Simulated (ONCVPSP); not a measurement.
# Hardness and transferability of assorted potentials

Generated with ld1.x 7.5 (TM, RRKJ, ultrasoft, PAW), atompaw 4.2 or ONCVPSP 4.0.1. The cutoff is in Ry: for ld1.x and atompaw files where the sum of valence levels is converged to 10 mRy in a Bessel basis, for ONCV files where the hardest occupied wave has 1 mHa per electron of residual kinetic energy. The error is the largest all-electron minus pseudo excitation energy over each file’s own four to seven test configurations (ionisations up to +4, promotions, holes and added fractions of an electron), all of which were solved. The labels leave out finer settings (local radius, basis sizes, second energies), which also bear on the numbers. Spin-polarised tests are not counted. The rows are a selection from randomly drawn settings: files with unsolved tests, undetermined cutoffs or missed reference levels are left out.

A true bound ghost makes a file unfit for plane-wave use even where its test errors are small: the radial tests pick states by their node count and pass the ghost by.

```tsv
element	potential	cutoff (Ry)	largest error (meV)	bound ghosts
B	ONCV, PBEsol, scalar-relativistic, rc 1.65/2.95 (sp), local smoothed, core correction yes, reference 2s2 2p1, qcut 3.5/4.9, projectors 2/2	35	+186	none
Ca	ONCV, PBE, scalar-relativistic, rc 1.85/1.85/1.70 (spd), local d, core correction no, reference 3s2 3p6, qcut 6.3/7.6/6.3, projectors 2/2/0	30	-35	none
Ti	ONCV, LDA (Perdew-Wang 92), scalar-relativistic, rc 1.90/1.65/2.00 (spd), local smoothed, core correction no, reference 3s2 3p6 3d2 4s1.75 4p0.25, qcut 5.1/6.4/8, projectors 2/2/3	47	+44	none
As	ONCV, LDA (Perdew-Wang 92), scalar-relativistic, rc 1.15/0.90/0.90 (spd), local smoothed, core correction yes, reference 3s2 3p6 3d10 4s2 4p3, qcut 9.5/19.2/17.3, projectors 2/2/3	247	-3.0	none
Br	ONCV, LDA (Perdew-Zunger), scalar-relativistic, rc 1.20/1.75 (sp), local s, core correction yes, reference 4s2 4p5, qcut 6.2/4, projectors 0/3	132	-48	none
Rh	ONCV, PBE, fully relativistic, rc 1.10/1.65/1.75 (spd), local smoothed, core correction yes, reference 4s2 4p6 4d7, qcut 7.3/7.3/8, projectors 3/2/3	145	+4.4	d5/2
Ba	ONCV, PBE, scalar-relativistic, rc 3.05/2.90/2.45 (spd), local smoothed, core correction yes, reference 5s2 5p6 6s1.5 6p0.5, qcut 4.2/5.9/4.7, projectors 2/2/2	16	-14	none
Fr	ONCV, PW91, fully relativistic, rc 2.70/3.35/3.35 (spd), local smoothed, core correction yes, reference 6s2 6p6 7s0.5 7p0.5, qcut 5.4/5/3.1, projectors 2/2/3	17	-44	none
```

Problem. Fill in the row for N: ONCV, PBE, scalar-relativistic, rc 0.90/0.80 (sp), local p, core correction no, reference 2s2, qcut 6.2/9.9, projectors 2/0.

Solution. cutoff 218 Ry, largest error -222 meV, bound ghosts: none.

Cost: 9 timed runs behind this took 2 to 8.6 s of wall time each (median 5.2 s), on one thread (processor not recorded).
